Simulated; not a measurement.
A structure relaxed at PBE-D4/def2-SVP, charge 1, doublet:

Cartesian coordinates in Å:
```
Cr -0.1054 0.0343 -0.1593
C 1.8907 0.4792 -0.8798
C 2.7861 1.6712 -0.6975
C 1.9210 -0.6169 0.0442
C 1.0710 -1.7524 -0.1268
C 0.1633 -1.8067 -1.2248
C 0.1113 -0.7200 -2.1488
C 0.9667 0.4099 -1.9738
H 3.7390 1.5030 -1.2438
H 2.3320 2.5947 -1.1050
H 3.0416 1.8370 0.3665
H 2.5671 -0.5535 0.9318
H 1.0702 -2.5524 0.6271
H -0.5373 -2.6479 -1.3214
H -0.6328 -0.7213 -2.9575
H 0.8734 1.2696 -2.6532
C -1.6522 -0.5570 1.2404
C -2.0862 -1.8993 1.7559
C -0.6300 0.1959 1.9072
C -0.2153 1.4733 1.4201
C -0.8113 2.0179 0.2450
C -1.8227 1.2779 -0.4383
C -2.2351 0.0037 0.0567
H -2.9252 -1.7651 2.4719
H -2.4495 -2.5561 0.9425
H -1.2714 -2.4170 2.2973
H -0.1160 -0.2459 2.7731
H 0.6109 2.0041 1.9139
H -0.4481 2.9692 -0.1686
H -2.2381 1.6574 -1.3824
H -2.9679 -0.5865 -0.5125
```

Question: Give its formula, name or SMILES and point group.

Answer: [Cr(C6H5Me)2]+ (C₁₄H₁₆Cr⁺). Point group C2 (tolerance 0.1 Å).

Question: Summarise the bond lengths by kind (pairs closer than 1.2 times the sum of covalent radii, bridged metal pairs left out).

Answer: 14 × C–C 1.43 to 1.50 Å; 12 × C–Cr 2.14 to 2.17 Å; 16 × C–H 1.10 to 1.11 Å. The metal has 12 neighbours: C 2.17 Å, C 2.14 Å, C 2.14 Å, C 2.14 Å, C 2.14 Å, C 2.14 Å, C 2.17 Å, C 2.14 Å, C 2.14 Å, C 2.14 Å, C 2.14 Å, C 2.14 Å.

The PBE-D4/def2-SVP relaxation behind this (31 atoms in its input) took 14 s of wall time on one NVIDIA H100 GPU, with 2 threads of AMD EPYC 7R13. Launch command: `dft run in.yaml --threads 2 --pin off --events-out ev --progress --plain --max-ram 22528MiB --backend cuda --devices 0, --max-vram 18GiB`. The host and GPU were shared, so the time is rough. The program was a development build.
